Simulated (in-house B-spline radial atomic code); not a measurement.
Ionisation energies along the 32-electron series, configuration [Ar] 3d10 4s2 4p2, as differences of self-consistent energies. NIST's values go from ground level to ground level; the uncertainty of those that are theory runs from under 0.1 % in few-electron ions to several per cent in heavy many-electron ones. Computed with an all-electron radial atomic-structure program (B-spline basis): non-relativistic Hartree-Fock, average of the configuration, point nuclei.

This level leaves out relativity, spin-orbit splitting included, which matters for heavy ions.

```json
{"ion": "At53+", "configuration after": "[Ar] 3d10 4s2 4p1", "ionisation energy (eV)": "3058.4", "IE/(q+1)² (eV)": "1.0488", "-ε less Coulomb ΔSCF (eV)": "0.36861", "tabulated value (eV)": "3312", "computed minus tabulated (eV)": "-254"}
{"ion": "Rn54+", "configuration after": "[Ar] 3d10 4s2 4p1", "ionisation energy (eV)": "3162.3", "IE/(q+1)² (eV)": "1.0454", "-ε less Coulomb ΔSCF (eV)": "0.36939", "tabulated value (eV)": "3433", "computed minus tabulated (eV)": "-271"}
{"ion": "Fr55+", "configuration after": "[Ar] 3d10 4s2 4p1", "ionisation energy (eV)": "3268.0", "IE/(q+1)² (eV)": "1.0421", "-ε less Coulomb ΔSCF (eV)": "0.37016", "tabulated value (eV)": "3556", "computed minus tabulated (eV)": "-288"}
{"ion": "Ra56+", "configuration after": "[Ar] 3d10 4s2 4p1", "ionisation energy (eV)": "3375.4", "IE/(q+1)² (eV)": "1.0389", "-ε less Coulomb ΔSCF (eV)": "0.37091", "tabulated value (eV)": "3682", "computed minus tabulated (eV)": "-307"}
{"ion": "Ac57+", "configuration after": "[Ar] 3d10 4s2 4p1", "ionisation energy (eV)": "?", "IE/(q+1)² (eV)": "?", "-ε less Coulomb ΔSCF (eV)": "?", "tabulated value (eV)": "?", "computed minus tabulated (eV)": "?"}
{"ion": "Th58+", "configuration after": "[Ar] 3d10 4s2 4p1", "ionisation energy (eV)": "?", "IE/(q+1)² (eV)": "?", "-ε less Coulomb ΔSCF (eV)": "?", "tabulated value (eV)": "?", "computed minus tabulated (eV)": "?"}
{"ion": "Pa59+", "configuration after": "[Ar] 3d10 4s2 4p1", "ionisation energy (eV)": "3707.9", "IE/(q+1)² (eV)": "1.03", "-ε less Coulomb ΔSCF (eV)": "0.37306", "tabulated value (eV)": "4077", "computed minus tabulated (eV)": "-369"}
{"ion": "U60+", "configuration after": "[Ar] 3d10 4s2 4p1", "ionisation energy (eV)": "3822.1", "IE/(q+1)² (eV)": "1.0272", "-ε less Coulomb ΔSCF (eV)": "0.37375", "tabulated value (eV)": "4214", "computed minus tabulated (eV)": "-392"}
{"ion": "Np61+", "configuration after": "[Ar] 3d10 4s2 4p1", "ionisation energy (eV)": "3938.0", "IE/(q+1)² (eV)": "1.0245", "-ε less Coulomb ΔSCF (eV)": "0.37442", "tabulated value (eV)": "4353", "computed minus tabulated (eV)": "-415"}
```

(1) Fill in the row of Ac57+.

(2) Fill in the row of Th58+.

Answers

(1) ionisation energy (eV): 3484.5; IE/(q+1)² (eV): 1.0358; -ε less Coulomb ΔSCF (eV): 0.37164; tabulated value (eV): 3811; computed minus tabulated (eV): -326.

(2) ionisation energy (eV): 3595.3; IE/(q+1)² (eV): 1.0328; -ε less Coulomb ΔSCF (eV): 0.37236; tabulated value (eV): 3943; computed minus tabulated (eV): -348.

Cost: 18 timed runs behind this needed 0.04 to 0.15 s of wall time each (median 0.07 s), on one thread (processor not recorded).
